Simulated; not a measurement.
Task: Cf51+, configuration [Kr] 4d10 4f1 (the NIST ground configuration). Calculated with a radial shooting solver on a logarithmic mesh with Libxc functionals: Dirac Kohn-Sham, PBE, spin-unpolarised, spherical densities, finite nucleus; open shells fill j = l - 1/2 first; Fermi nuclear charge, rms radius 5.84 fm (estimated from 0.836 A^(1/3) + 0.57 fm). Some entries of the table are withheld. Estimate them.

orbital,occ.,eigenvalue (hartree),<1/r> (bohr^-1),<r> (bohr)
1s1/2,2,(1),137.8,0.01240
2s1/2,2,-1041.922,35.37,0.05116
2p1/2,2,-1011.303,(2),0.04100
2p3/2,4,-817.7743,(3),0.05208
3s1/2,2,-334.9768,12.86,0.1328
3p1/2,2,-320.9348,12.78,(4)
3p3/2,4,-274.8923,9.909,(5)
3d3/2,4,-252.9969,9.785,0.1231
3d5/2,6,-243.9908,9.248,0.1287
4s1/2,2,-146.3400,5.891,0.2733
4p1/2,2,-139.9336,5.806,0.2687
4p3/2,4,-125.4755,4.819,0.2989
4d3/2,4,-115.5790,4.688,(6)
4d5/2,6,-112.7764,4.500,(7)
4f5/2,1,-100.8963,4.313,0.2672
4f7/2,0,-100.0242,4.243,0.2708

Result: 
(1) 1s1/2 eigenvalue (hartree): -5056.835
(2) 2p1/2 <1/r> (bohr^-1): 35.41
(3) 2p3/2 <1/r> (bohr^-1): 24.53
(4) 3p1/2 <r> (bohr): 0.1242
(5) 3p3/2 <r> (bohr): 0.1433
(6) 4d3/2 <r> (bohr): 0.2870
(7) 4d5/2 <r> (bohr): 0.2951

The calculation behind this took 0.1 s of wall time on one thread (processor not recorded).
